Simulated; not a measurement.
Results of a calculation; reference values are marked as such.
Neutral darmstadtium, configuration [Rn] 5f13 6d9 7s1 7p1 (a chosen configuration; the ground configuration is not known).

Code: a radial shooting solver on a logarithmic mesh with Libxc functionals. Model: scalar-relativistic Kohn-Sham, SCAN, spin-polarised, spherical densities, finite nucleus; open shells are filled with parallel spins first (spin-orbit coupling, left out, can overturn this in heavy ions); meta-GGA in the generalised Kohn-Sham scheme; Fermi nuclear charge, rms radius 6.05 fm (estimated from 0.836 A^(1/3) + 0.57 fm).

Energy parts (Ry):
total: -89357.6980
kinetic: 116438.3145
electron-nucleus: -236439.1771
Hartree: 31962.3111
exchange-correlation: -1319.1465

Orbitals (lengths in bohr, moments of r in powers of bohr; <r^-3> diverges for s and p1/2; r(90%) holds 90 % of the orbital's charge):
orbital	occ.	eigenvalue (Ry)	<r^-3>	<1/r>	r(90%)
1s up	1	-13458.04	-	178.5	0.0193
1s down	1	-13458.04	-	178.5	0.0193
2s up	1	-2718.862	-	42.20	0.0674
2s down	1	-2718.858	-	42.20	0.0674
2p up	3	-2069.328	106500	30.61	0.0700
2p down	3	-2069.324	106500	30.61	0.0700
3s up	1	-726.6295	-	15.11	0.164
3s down	1	-726.6142	-	15.11	0.164
3p up	3	-552.4703	27830	11.97	0.180
3p down	3	-552.4514	27830	11.97	0.180
3d up	5	-442.2015	2503	10.80	0.171
3d down	5	-442.1818	2503	10.80	0.171
4s up	1	-206.3040	-	6.601	0.339
4s down	1	-206.2875	-	6.601	0.339
4p up	3	-149.8172	8016	5.431	0.381
4p down	3	-149.8039	8015	5.431	0.381
4d up	5	-107.6499	679.2	4.861	0.402
4d down	5	-107.6329	679.1	4.861	0.402
4f up	7	-68.00537	158.9	4.502	0.396
4f down	7	-67.97977	158.9	4.502	0.396
5s up	1	-52.81923	-	3.106	0.661
5s down	1	-52.73999	-	3.108	0.661
5p up	3	-34.20511	2242	2.569	0.764
5p down	3	-34.11113	2244	2.570	0.764
5d up	5	-18.92549	168.3	2.198	0.878
5d down	5	-18.83419	168.3	2.197	0.879
6s up	1	-9.22896	-	1.403	1.37
6s down	1	-9.19943	-	1.402	1.37
5f up	7	-4.88974	28.08	1.753	1.12
5f down	6	-4.80805	28.03	1.752	1.12
6p up	3	-4.36158	424.1	1.078	1.73
6p down	3	-4.32205	426.1	1.079	1.73
7s up	1	-0.81416	-	0.4973	3.76
6d up	5	-0.75143	17.02	0.7162	2.76
6d down	4	-0.67669	17.62	0.7259	2.70
7p up	1	-0.18999	25.98	0.3094	6.12

The highest occupied level is 7p up at -2.585 eV. The density falls to 0.001 e/bohr^3 at r = 4.71 bohr. The electron density at the nucleus is 3.361e+07 e/bohr^3 (large components only). Summed over all electrons, <r^2> = 89.90 bohr^2, which gives a Langevin (diamagnetic) susceptibility term of -71.2 x 10^-6 cm^3/mol.

Empty levels of this run are not shown, since the potential may be unsettled where no density lies.

Run time: the calculation behind this took 0.33 s (wall time) on one thread (processor not recorded).
